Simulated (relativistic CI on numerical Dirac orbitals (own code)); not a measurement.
## One change at a time: Cn XCI

Base calculation: Dirac-Coulomb-Breit CI, orbitals from a KLI potential per configuration, model QED (radiative potential, 1s self-energy scaled to tabulated hydrogen-like ionisation energies up to Z = 110 and extrapolated), unscaled Slater integrals.

Configuration list (outside the closed core [Ne]): 3s2 3p6 3d4, 3s2 3p5 3d5, 3s2 3p4 3d6, 3s 3p6 3d5, 3p6 3d6, 3s 3p5 3d6, 3s2 3p6 3d3 4s, 3s2 3p6 3d3 4p, 3s2 3p6 3d3 4d, 3s2 3p5 3d4 4s, 3s2 3p6 3d3 4f, 3s2 3p6 3d2 4s2, 3s2 3p6 3d2 4s 4p, 3s2 3p6 3d2 4s 4d, 3s2 3p6 3d3 5s, 3s2 3p5 3d3 4s2. Levels of other configurations are missing.

Variants: (1) one mean potential for all configurations; (2) only the first 3 configurations. Shifts of the energy above 3s2 3p6 3d4 3P_0, in eV, for the lowest level and the first level of each name with at least 55 % of one term (blank where a level changes its place among those of its configuration and J or its character, or is not in the variant):

```csv
Level,Base,Δ(1),Δ(2)
3s2 3p6 3d4 3P_0,0.00,0.00,0.00
3s2 3p6 3d4 5D_2,990.20,+0.02,-0.34
3s2 3p6 3d4 5D_0,992.88,+0.02,-0.13
3s2 3p6 3d4 3H_5,1000.38,+0.03,-0.41
3s2 3p6 3d4 1I_6,1002.41,+0.03,-0.52
3s2 3p6 3d4 3F_4,1054.07,+0.02,-0.08
3s2 3p6 3d4 1S_0,1114.78,+0.01,+0.29
3s2 3p6 3d4 3H_6,1506.83,+0.04,-0.55
3s2 3p6 3d4 3G_5,1508.70,+0.04,-0.34
3s2 3p6 3d4 3P_1,1558.66,+0.03,+0.04
3s2 3p5 3d5 3P°_0,1592.98,-0.99,+0.31
```

At this charge energies of transitions that change n are usually good to better than 1 %, and those within a shell (Δn = 0) to a few per cent.

Ionisation energy from the two ground configurations alone: base 14114.1 eV.

LS names give the leading component of a level, which can be under half, so a name can repeat, a term be missing and a line seem to break the LS rules.

Time and hardware: 3 timed runs behind this took 0.41 to 1.6 s of wall time each, on one thread (processor not recorded).
